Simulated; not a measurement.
The multiplicity was assumed; other spin states weren't computed. def2 core potentials replace the inner electrons of W.

Species: W2(HCO2)4 (charge 0, multiplicity 1).

Problem. Give a relaxed geometry from r2SCAN-D4/def2-SVP.

Solution. the end point of this relaxation.
Cartesian coordinates (Å) in one orientation:
```xyz
18

W      0.002    -0.001     1.089
W      0.000     0.003    -1.089
O      2.084    -0.005     1.115
O      2.083    -0.002    -1.118
C      2.698    -0.007    -0.002
H      3.801    -0.012    -0.002
O      0.001     2.082     1.120
O      0.000     2.085    -1.113
C     -0.001     2.698     0.004
H     -0.005     3.801     0.006
O     -2.081     0.001     1.118
O     -2.082     0.005    -1.115
C     -2.696     0.004     0.002
H     -3.799     0.005     0.002
O      0.000    -2.083     1.113
O     -0.001    -2.080    -1.120
C     -0.001    -2.696    -0.004
H     -0.002    -3.799    -0.006
```
